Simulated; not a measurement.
A nudged elastic band was laid between two geometries of CH$_{5}$F$_{2}$SbSi (10 atoms, charge 0, multiplicity 1).

These are results of an electronic-structure code, RKS PBE0-D4/def2-SVP, not measurements.

- movable images: 5
- climbing image: yes
- spring: 5.0 eV/Å²
- optimiser: quadratic models (default)
- start path: IDPP
- force threshold: 0.05 eV/Å
- iteration limit: 60
- end points: relaxed

Image 0:

```xyz
10
Properties=species:S:1:pos:R:3
C -1.230 0.312 -0.244
Si 0.485 -0.036 -0.873
F 1.042 1.258 -1.703
Sb 2.010 -0.353 1.200
F 0.735 0.700 2.258
H -1.861 0.759 -1.028
H -1.169 0.993 0.618
H -1.698 -0.625 0.097
H 0.556 -1.202 -1.805
H 1.211 -1.857 1.483
```

Image 6:

```xyz
10
Properties=species:S:1:pos:R:3
C -1.273 0.075 -0.207
Si 0.438 -0.213 -0.875
F 0.755 0.863 -2.064
Sb 2.099 0.245 1.065
F 0.739 1.371 1.922
H -1.263 0.966 0.439
H -1.584 -0.785 0.406
H -2.002 0.213 -1.020
H 0.630 -1.571 -1.467
H 1.545 -1.217 1.802
```

What changes between the two ends?

No bond is made or broken. The dihedral H6–C1–Si2–Sb4 goes from 162 to 41°. The two ends are copies of one structure, up to a mirror image or an exchange of like atoms.

What energy profile does the band end with?

The forces met the threshold. The highest image is number 3 of 0 to 6, 0.049 eV above the ends, which have the same energy within 2 meV. A vibrational analysis at the climbing image gives one clearly imaginary mode, 133i cm⁻¹: a first-order saddle point.

```json
{"image": "0", "path coordinate (Å)": "0.00", "energy (eV)": "0.000", "dihedral H6–C1–Si2–Sb4 (°)": "162"}
{"image": "1", "path coordinate (Å)": "0.58", "energy (eV)": "0.014", "dihedral H6–C1–Si2–Sb4 (°)": "142"}
{"image": "2", "path coordinate (Å)": "1.15", "energy (eV)": "0.039", "dihedral H6–C1–Si2–Sb4 (°)": "121"}
{"image": "3", "path coordinate (Å)": "1.73", "energy (eV)": "0.049", "dihedral H6–C1–Si2–Sb4 (°)": "101"}
{"image": "4", "path coordinate (Å)": "2.36", "energy (eV)": "0.038", "dihedral H6–C1–Si2–Sb4 (°)": "80"}
{"image": "5", "path coordinate (Å)": "2.99", "energy (eV)": "0.012", "dihedral H6–C1–Si2–Sb4 (°)": "59"}
{"image": "6", "path coordinate (Å)": "3.62", "energy (eV)": "0.000", "dihedral H6–C1–Si2–Sb4 (°)": "41"}
```

What is the geometry of the highest image?


```xyz
10
Properties=species:S:1:pos:R:3
C -1.286 0.153 -0.225
Si 0.433 -0.198 -0.861
F 0.790 0.833 -2.079
Sb 2.091 0.220 1.093
F 0.665 1.118 2.100
H -1.588 1.152 -0.577
H -1.286 0.180 0.875
H -2.021 -0.583 -0.582
H 0.612 -1.574 -1.419
H 1.673 -1.350 1.677
```

What are the harmonic wavenumbers there?

133i, 43, 129, 141, 188, 262, 315, 530, 598, 655, 665, 710, 751, 833, 858, 916, 1260, 1415, 1426, 1924, 2214, 3064, 3171, 3185 cm⁻¹.

The run took 2.9 min on 2 threads of AMD EPYC 7B13 (Zen 3) (shared host), peak memory 0.31 GiB.
